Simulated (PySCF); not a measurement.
Ligand exchange on a metal centre used in film growth or etching (Ti F-CH3). Isolated molecules, 0 K electronic values unless said otherwise. One relaxed conformer stands for each flexible species; it need not be the lowest.

The HOMO–LUMO gap from two functionals at the same geometries (BP86-D3(BJ)/def2-SVP), both in PySCF: PBE-D3(BJ)/def2-TZVP and TPSSh-D3(BJ)/def2-TZVP. 

```tsv
species	PBE-D3(BJ)/def2-TZVP (eV)	TPSSh-D3(BJ)/def2-TZVP (eV)
0 of 4 F replaced by CH3	6.33	7.66
1 of 4 F replaced by CH3 ([Ti(F)3(CH3)])	3.74	4.93
2 of 4 F replaced by CH3 ([Ti(F)2(CH3)2])	3.48	4.75
3 of 4 F replaced by CH3 ([Ti(F)(CH3)3])	3.48	4.76
4 of 4 F replaced by CH3	3.48	4.77
```

Over these rows, drawn at random from the members with no instability flagged (it was tested for open shells, ions and some series alone), PBE minus TPSSh-D3(BJ): mean -1.27 eV, from -1.32 eV to -1.19 eV.
